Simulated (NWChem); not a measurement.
|  | SMILES | formula | geometry optimised at |
|---|---|---|---|
| A | C[SiH2][SiH2]Cl | CH7ClSi2 | PBE0/def2-SVP |
| B | N[SiH](O)Br | SiNH4OBr | PBE0/def2-SVP |
| C | C1OCC=1F | C3H3FO | B3LYP/6-31G* (spherical d) |
| D | C[Si](O)(F)F | CH4F2OSi | PBE0/def2-SVP |

Q: Rank by solvation free energy in water, lowest first, as NWChem gives it at M05-2X/6-31G* with SMD on gas-phase geometries. Flexible species stand in one conformer each, which need not be the lowest.

A: B (-7.4 kcal/mol), D (-5.0 kcal/mol), C (-2.5 kcal/mol), A (1.6 kcal/mol)
